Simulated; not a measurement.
Numerical settings for neutral plutonium, [Rn] 5f6 7s2. All-electron calculation, scalar-relativistic Kohn-Sham, r2SCAN, spin-polarised, spherical densities, finite nucleus; open shells are filled with parallel spins first (spin-orbit coupling, left out, can overturn this in heavy ions); meta-GGA in the generalised Kohn-Sham scheme; Fermi nuclear charge, rms radius 5.8948 fm. Program: a radial shooting solver on a logarithmic mesh with Libxc functionals. The defaults (mesh step 0.008 in ln r, mesh end at 40 bohr or more with all orbitals vanishing there, Anderson mixing 0.5 over 9 steps, residual threshold near 1e-9 with the energy settled to 1e-9 hartree or 1e-11 of itself, here a cap of 52 iterations) give E = -29552.840 hartree and 5f at -3.166 eV in 18 iterations. Run on one thread of a shared host, so times are rough (Arm Neoverse V1): 0.44 s of CPU time, 0.44 s wall, 18 iterations on 2440 mesh points. Changes against that run (0 stands for a change within the tolerance of the run):

| setting | iterations | converged | E (mhartree) | e(5f) (meV) | CPU (s) |
|---|---|---|---|---|---|
| mesh step in ln r 0.012 | 16 | yes | +0.00869 | +0.0108 | 0.28 |
| mesh step in ln r 0.08 | 4 | no | diverged | - | 0.04 |
| mesh step in ln r 0.05 | 52 | no | -6.04 | -0.217 | 0.22 |
| residual threshold 0.01 | 12 | yes | 0 | 0 | 0.33 |
| residual threshold 1e-13 | 52 | no | 0 | -0.00876 | 0.84 |
| mixing 1 | 52 | no | 0 | -0.0102 | 1.1 |
| linear mixing, mixing 1 | 9 | no | diverged | - | 0.51 |
| linear mixing, mixing 0.5 | 52 | no | +0.0453 | +5.76 | 1.1 |
| mixing history 3 | 24 | yes | 0 | +0.0768 | 0.55 |
| iteration cap 3 | 3 | no | +317 | -1.53e+03 | 0.11 |

No run marked as converged misses the energy by more than 1 mhartree. A mesh that ends early acts as a hard wall.
